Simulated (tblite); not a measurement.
Task: Write Cartesian coordinates for `C#C[Si@@](C)(P)[SiH2]C=C` as optimised with GFN2-xTB.

Result: 
```
atom  x, y, z in Å
C1    -0.730   -3.483    1.382
C2    -0.738   -2.364    0.940
Si3   -0.732   -0.618    0.298
C4    -1.400   -0.676   -1.494
P5    -2.345    0.417    1.515
Si6    1.437    0.275    0.430
C7     1.487    1.896   -0.530
C8     2.038    2.054   -1.724
H9    -0.729   -4.466    1.761
H10   -2.419   -1.054   -1.520
H11   -0.788   -1.319   -2.118
H12   -1.403    0.315   -1.940
H13   -1.912    1.694    1.193
H14   -1.612    0.409    2.689
H15    2.443   -0.633   -0.132
H16    1.826    0.573    1.817
H17    1.004    2.755   -0.076
H18    2.027    2.995   -2.254
H19    2.536    1.241   -2.227
```

Any rigid rotation of these coordinates is as good. Atoms count from 1 in this order. P5 (three-coordinate phosphorus) is pyramidal (angles 94.3°, 94.3° and 92.1°, sum 280.7°, 0.85 Å off the plane of its three neighbours). Si6 (SiH2 silicon) is tetrahedral (angles from 107.4° to 112.1°). Si3 (four-coordinate silicon) is distorted tetrahedral (angles from 104.0° to 116.9°). The 2 C–C bonds span 1.203 Å (C1≡C2, drawn triple) to 1.324 Å (C7=C8, drawn double), a spread of 0.121 Å.

Bonds between heavy atoms (Å): C1≡C2 1.203, C2–Si3 1.860, Si3–C4 1.913, Si3–P5 2.270, Si3–Si6 2.349, Si6–C7 1.885, C7=C8 1.324.

Structure optimised with GFN2-xTB, isolated species.

Point group: C1 (no symmetry element, even within 0.4 Å). Its lowest GFN2-xTB frequency is 4 cm⁻¹, too small to tell a flat minimum from a shallow saddle. The numbers are those of one conformer (C2–Si3–P5–H 163° and 71°, C2–Si3–Si6–C7 169°, Si3–Si6–C7–C8 -104°). 3 starts were optimised and ended at 0.00, 0.05 and 0.80 kcal/mol (GFN2-xTB); the lowest of these is shown.

All values are computed, not measured.

Wall times with 19 atoms in the input: GFN2-xTB harmonic vibrations run, 1.1 s; GFN2-xTB geometry optimisation, 2.1 s. They ran on one thread of Arm Neoverse V1. This isn't a like-for-like benchmark. The hosts were shared, so the times are rough.
